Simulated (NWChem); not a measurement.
```json
[
 {"": "A", "SMILES": "C[Si](C)(C)C", "formula": "C4H12Si", "geometry optimised at": "PBE-D3(BJ)/def2-SVP"},
 {"": "B", "SMILES": "N1[SiH2][Si@@H](C=1)O", "formula": "CH5NOSi2", "geometry optimised at": "PBE0/def2-SVP"},
 {"": "C", "SMILES": "N#CO[SiH](F)F", "formula": "CHF2NOSi", "geometry optimised at": "PBE0/def2-SVP"},
 {"": "D", "SMILES": "[CH3][Ti]([F])([F])[F]", "formula": "CH3F3Ti", "geometry optimised at": "B3LYP/6-31G* (spherical d)"}
]
```

Q: Rank by dipole moment, lowest first, as NWChem gives it at M06-L/6-31G*. Flexible species stand in one conformer each, which need not be the lowest.

A: A (0.00 D), D (1.02 D), B (1.81 D), C (3.49 D)
